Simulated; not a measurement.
Molecule: C4H5, charge -1, multiplicity 1. 
Geometry from a B3LYP-D3(BJ)/def2-TZVP optimisation:
```xyz
9

C      1.5379    -0.0051     0.0090
C      0.0601     0.0622    -0.0774
C     -0.9936     0.7136     0.3225
C     -1.1045    -0.8448    -0.2461
H      1.8052    -0.9240     0.5511
H      2.0006    -0.0876    -0.9829
H      1.9780     0.8591     0.5226
H     -1.2837     1.3596     1.1448
H     -1.4989    -0.7628    -1.2838
```
Charge -1, spin multiplicity 1.

Basis-set convergence of Hartree-Fock and CCSD(T) correlation energies (hartree) with the program. Frozen core in correlated methods unless marked; unrestricted references for open shells; no spin-orbit coupling. Non-relativistic. This anion needs diffuse functions, which these sets lack.

In all three bases the restricted Hartree-Fock reference is not the lowest determinant (it is unstable towards a spin-unrestricted one); all energies are for the restricted reference. 

```
basis    functions       E(HF)  E(corr, CCSD(T))
-------  ---------  ----------  ----------------
cc-pVDZ          -  -154.16169          -0.61652
cc-pVTZ        190  -154.21128          -0.73859
cc-pVQZ        370           …                 …
```

Question: Fill in the missing entries.

Answer: 
- cc-pVQZ, E(HF): -154.22548
- cc-pVQZ, E(corr, CCSD(T)): -0.77580
